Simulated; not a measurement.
Consider the substitution at a C–N bond: `NC1O[SiH2]O1` + HCl → `ClC1O[SiH2]O1` + NH₃.

Computed with an electronic-structure code on PBE0-D4/def2-TZVP structures; ΔE is electronic, products minus reactants. CCSD(T)/CBS adds triple-zeta CCSD(T) − MP2 to the extrapolated MP2 energy (def2 sets, frozen cores). This one scheme is used for every species. One conformer a species, not always the lowest.

```json
{"species": "`NC1O[SiH2]O1`", "CCSD(T)/CBS(def2) energy (Eh)": "-535.23774"}
{"species": "HCl", "CCSD(T)/CBS(def2) energy (Eh)": "-460.38127"}
{"species": "`ClC1O[SiH2]O1`", "CCSD(T)/CBS(def2) energy (Eh)": "-939.10180"}
{"species": "NH₃", "CCSD(T)/CBS(def2) energy (Eh)": "-56.50880"}
```

Task: Work out ΔE.

Result: ΔE = (-939.10180) + (-56.50880) − (-535.23774) − (-460.38127) = 0.00841 Eh = +0.23 eV.

Largest T1 diagnostic among the species: 0.012.

In def2-TZVPP, CCSD(T) changes the Hartree–Fock value by −0.04 eV (the triples alone add −0.02 eV) and MP2 changes it by −0.07 eV. From PBE to PBE0 (25 % exact exchange), in def2-TZVPP and without D4, ΔE moves by +0.04 eV.

Wall-clock times of runs on species here (2 to 10 atoms): PBE0-D4/def2-TZVPP single point (4 runs), 0.2 to 5.5 s each; CCSD(T)/def2-TZVPP single point (4 runs), 0.25 s to 1.9 min each. They ran on 2 to 4 threads of AMD EPYC 7R13 or Arm Neoverse V1 (where recorded). Some hosts were shared, and the program was a development build.
